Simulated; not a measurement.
The plutonium ion Pu2+, configuration [Rn] 5f6. All-electron calculation, scalar-relativistic Kohn-Sham, BLYP, spin-unpolarised, spherical densities, finite nucleus; Fermi nuclear charge, rms radius 5.8948 fm. Program: a radial shooting solver on a logarithmic mesh with Libxc functionals.

Local quantities along the radius. ELF = 1/(1 + alpha^2) is the electron localisation function; alpha = (tau - tau_W)/tau_unif compares the Pauli kinetic energy density with that of the uniform gas. tau is taken from the large components.

| r (bohr) | ELF | alpha |
|---|---|---|
| 0.001613 | 0.999 | 0.02730 |
| 0.001893 | 0.999 | 0.03073 |
| 0.002203 | 0.999 | 0.03492 |
| 0.002586 | 0.998 | 0.04068 |
| 0.003034 | 0.998 | 0.04840 |
| 0.003532 | 0.997 | 0.05838 |
| 0.004145 | 0.995 | 0.07303 |
| 0.004865 | 0.991 | 0.09419 |
| 0.005663 | 0.985 | 0.1237 |
| 0.006646 | 0.972 | 0.1708 |
| 0.007799 | 0.944 | 0.2444 |
| 0.009152 | 0.885 | 0.3612 |
| 0.01065 | 0.779 | 0.5324 |
| 0.0125 | 0.614 | 0.7931 |
| 0.01467 | 0.448 | 1.111 |
| 0.01708 | 0.353 | 1.355 |
| 0.02004 | 0.342 | 1.386 |
| 0.02352 | 0.422 | 1.171 |
| 0.02738 | 0.553 | 0.8998 |
| 0.03214 | 0.679 | 0.6869 |
| 0.03771 | 0.742 | 0.5904 |
| 0.04426 | 0.725 | 0.6160 |
| 0.05152 | 0.624 | 0.7768 |
| 0.06046 | 0.454 | 1.096 |
| 0.07095 | 0.352 | 1.356 |
| 0.0826 | 0.399 | 1.226 |
| 0.09693 | 0.562 | 0.8831 |
| 0.1137 | 0.688 | 0.6733 |
| 0.1324 | 0.688 | 0.6727 |
| 0.1554 | 0.532 | 0.9384 |
| 0.1824 | 0.333 | 1.417 |
| 0.214 | 0.353 | 1.355 |
| 0.2491 | 0.557 | 0.8921 |
| 0.2924 | 0.704 | 0.6491 |
| 0.3431 | 0.690 | 0.6696 |
| 0.3994 | 0.531 | 0.9397 |
| 0.4687 | 0.328 | 1.433 |
| 0.55 | 0.355 | 1.347 |
| 0.6403 | 0.558 | 0.8905 |
| 0.7514 | 0.641 | 0.7478 |
| 0.8818 | 0.551 | 0.9023 |
| 1.035 | 0.420 | 1.175 |
| 1.205 | 0.394 | 1.240 |
| 1.414 | 0.478 | 1.045 |
| 1.659 | 0.561 | 0.8840 |
| 1.931 | 0.552 | 0.9017 |
| 2.266 | 0.427 | 1.157 |
| 2.66 | 0.226 | 1.848 |
| 3.096 | 0.077 | 3.467 |
| 3.634 | 0.016 | 7.946 |
| 4.264 | 0.002 | 20.55 |
| 5.004 | 0.000 | 56.25 |
| 5.825 | 0.000 | 150.1 |
| 6.836 | 0.000 | 455.6 |

On this mesh the ELF has minima near r = 0.020, 0.071, 0.18, 0.47, 1.2 bohr, which separate the shells, and maxima near 0.038 (0.74), 0.13 (0.69), 0.29 (0.70), 0.75 (0.64), 1.7 (0.56).

Self-consistent cycle (total energy in hartree, residual of the potential): 1: -29532.63107, 2e+01; 2: -29548.22091, 1e+01; 3: -29550.12835, 1e+00; 4: -29549.56241, 1e+00; 5: -29549.72451, 4e-01; 6: -29549.77027, 9e-02; 7: -29549.77373, 3e-03; 8: -29549.77379, 6e-03; 9: -29549.77383, 5e-04; 10: -29549.77383, 3e-04; 11: -29549.77383, 7e-06; 12: -29549.77383, 4e-06; 13: -29549.77383, 1e-07; 14: -29549.77383, 3e-08; 15: -29549.77383, 9e-09.

Cost: the run behind this took 0.22 s of wall time on one thread (processor not recorded).
